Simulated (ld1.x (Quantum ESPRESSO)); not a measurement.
**Pseudopotential generation for Bi: ultrasoft, BLYP, scalar-relativistic.**

Bi, ultrasoft, made with ld1.x (Quantum ESPRESSO) 7.5 (BLYP, scalar-relativistic). Core [Xe] 4f14 5d10, reference 6s1.75 6p3.25. Waves: 6s (bound): rcut 1.35, rcutus 1.80 bohr; 6s channel at -0.2 Ry: rcut 1.35, rcutus 1.80 bohr; 6p (bound): rcut 1.45, rcutus 1.85 bohr; 6p channel at 0.8 Ry: rcut 1.45, rcutus 1.85 bohr. Local part: all-electron potential smoothed inside 1.65 bohr (lloc = -2). Core correction: Bessel-smoothed model core inside 1.35 bohr. Augmentation charge: built from norm-conserving waves at rcut, not smoothed further.

All-electron outer shells of the reference configuration (BLYP, scalar-relativistic, ld1.x):

```csv
shell,level (eV),outermost node (bohr),outermost maximum (bohr)
5p,-96.06,0.48,0.86
5d,-27.26,0.51,1.03
6s,-14.64,0.98,1.86
6p,-4.62,1.14,2.44
```

Question: Does this generation succeed?

Answer: No. ld1.x (Quantum ESPRESSO) 7.5 stopped with "run_pseudo: Errors in PS-KS equation": the pseudo-atom solver did not find the valence states with the expected number of nodes, which is the usual sign of a ghost state. Before that it printed "Warning: n=2, l=1 expected 0 nodes, found 1".

Timing: the calculation behind this lasted 0.56 s of wall time on one thread (processor not recorded).
